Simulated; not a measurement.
```yaml
crystal:
  periodic: [false, false, false]
  atoms:
    - {symbol: Br, position_ang: [-2.261444, -1.873155, -1.195583]}
    - {symbol: C, position_ang: [-0.413707, 3.242995, -1.485225]}
    - {symbol: C, position_ang: [-0.599317, 2.115290, -2.307266]}
    - {symbol: C, position_ang: [-0.483984, 0.827881, -1.765776]}
    - {symbol: C, position_ang: [-0.164378, 0.645398, -0.394472]}
    - {symbol: C, position_ang: [0.044209, 1.785891, 0.409459]}
    - {symbol: C, position_ang: [-0.103479, 3.069442, -0.124435]}
    - {symbol: I, position_ang: [-0.145190, 1.894908, 3.214627]}
    - {symbol: C, position_ang: [-0.689025, -1.880985, -0.081502]}
    - {symbol: C, position_ang: [-0.382680, -3.120849, 0.505628]}
    - {symbol: C, position_ang: [0.687208, -3.222611, 1.403999]}
    - {symbol: C, position_ang: [1.428788, -2.073643, 1.721959]}
    - {symbol: C, position_ang: [1.109200, -0.850469, 1.127991]}
    - {symbol: C, position_ang: [0.057061, -0.708374, 0.185757]}
    - {symbol: H, position_ang: [-0.502848, 4.257822, -1.912845]}
    - {symbol: H, position_ang: [-0.831859, 2.238537, -3.377629]}
    - {symbol: H, position_ang: [-0.612235, -0.046186, -2.423405]}
    - {symbol: H, position_ang: [0.030500, 3.948794, 0.530463]}
    - {symbol: H, position_ang: [-1.002680, -3.996447, 0.264691]}
    - {symbol: H, position_ang: [0.922588, -4.194978, 1.864981]}
    - {symbol: H, position_ang: [2.254171, -2.125057, 2.448991]}
    - {symbol: H, position_ang: [1.659104, 0.065788, 1.389581]}
basis:
  gaussian: {orbitals: def2-TZVP, initial_orbitals: start.molden}
total_charge: -1
magnetization: {spin_polarized: true, initial_magnetization: 1}
hamiltonian: {xc: pbe0, dispersion: d4}
scf: {omitted_lower_state_checks: [starts]}
output: {orbitals: {seedname: orbitals}}
```

The file start.molden holds the orbitals of an earlier run on this structure, at another level or in another basis.

```sh
$ dft run in.yaml --threads 4 --pin off --events-out ev --progress --plain --max-ram 6963MiB
```

Task: Does this run fit into the memory that it is given?

Result: No. It has 518 basis functions, and the program plans for 10 GiB where 7 GiB are given.

Timing: the PBE0-D4/def2-TZVP single point behind this (22 atoms in its input) lasted 4.6 s of wall time on 4 threads of AMD EPYC 9R45. The host was shared with other jobs. The program was a development build.
